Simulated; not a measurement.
Reaction (ligand exchange at a V–F bond): `[O]=[V]([OH])([OH])[F]` + CH₃OH → `C[O][V](=[O])([OH])[OH]` + H–F

Isolated molecules relaxed with PBE0-D4/def2-TZVP; ΔE leaves out vibrations. CCSD(T)/CBS adds triple-zeta CCSD(T) − MP2 to the extrapolated MP2 energy (def2 sets, frozen cores). This one scheme is used for every species. Functionals use def2-TZVPP. B3LYP here is the variant with VWN-RPA as its local correlation; programs differ in this. For V outer-core shells are correlated without core-valence functions, which leaves a few kJ/mol of doubt a bond. Scalar relativity is left out up to krypton. One conformer a species, not always the lowest.

`[O]=[V]([OH])([OH])[F]`:

Z-matrix (Å, degrees):
```
V
O 1 1.753
O 1 1.752 2 109.6
O 1 1.552 2 109.1 3 -119.3
F 1 1.733 2 109.9 3 120.9
H 2 0.961 1 122.1 3 123.8
H 3 0.962 1 122.1 2 -123.8
```

CH₃OH:

Cartesian coordinates in Å:
```
C 0.082 0.251 -0.240
O 0.112 -1.019 0.371
H 0.741 0.205 -1.107
H 0.449 1.043 0.425
H -0.922 0.523 -0.589
H -0.460 -1.002 1.140
```

`C[O][V](=[O])([OH])[OH]`:

```xyz
11

C    -0.708    0.820    1.636
O    -0.293    0.735    0.299
V     0.338   -0.540   -0.707
O     0.580   -1.808    0.164
O     1.848    0.017   -1.442
O    -0.844   -0.982   -1.958
H    -0.490   -0.105    2.178
H    -1.785    1.010    1.670
H    -0.188    1.652    2.119
H     2.652   -0.504   -1.381
H    -1.109   -0.295   -2.579
```

H–F:

Z-matrix (Å, degrees):
```
F
H 1 0.920
```

Task: Is it downhill or uphill in electronic energy at CCSD(T)/CBS, and by how much? (An estimate is asked.)

Result: The calculation gave: Uphill: ΔE = +13.9 kJ/mol.

Task: What do these levels give: B97M-V, B3LYP-D4, RPA@PBE/def2-TZVPP, MP2/def2-QZVPP, SCS-MP2/def2-QZVPP, HF/CBS(def2)? (Best estimate.)

Result: the program gave: B97M-V 31.2, B3LYP-D4 25.4, RPA@PBE/def2-TZVPP 21.4, MP2/def2-QZVPP 8.0, SCS-MP2/def2-QZVPP 15.6, HF/CBS(def2) 39.4 kJ/mol.

Largest T1 diagnostic among the species: 0.032, so the coupled-cluster value is less sure than usual.

Leaving LDA and LC-ωPBE aside and taking each functional with its dispersion term where it has one, the values, not all of them listed here, spread over 10.3 kJ/mol, from PBE-QIDH to ωB97X-V. LDA lies −9.5 kJ/mol from PBE without D4. At CCSD(T), def2-SVP lies +6.0 kJ/mol from the extrapolated value and def2-TZVPP +4.1 kJ/mol.

Wall-clock times of runs on species here (2 to 11 atoms): PBE0-D4/def2-TZVPP single point (4 runs), 0.15 to 3.7 s each on 2 to 4 threads, plus one NVIDIA H100 GPU for one of the runs; CCSD(T)/def2-SVP single point (4 runs), 0.15 to 8.5 s each on 2 to 4 threads, plus one NVIDIA H100 GPU for one of the runs; PBE0-D4/def2-TZVP relaxation (4 runs), 0.76 to 30 s each on 2 to 4 threads, plus one NVIDIA H100 GPU for one of the runs; CCSD(T)/def2-QZVPP single point (3 runs), 0.75 s to 3.7 min each on 2 to 3 threads, plus one NVIDIA H100 GPU for one of the runs. The processor wasn't recorded. Some GPUs were shared, and the program was a development build.
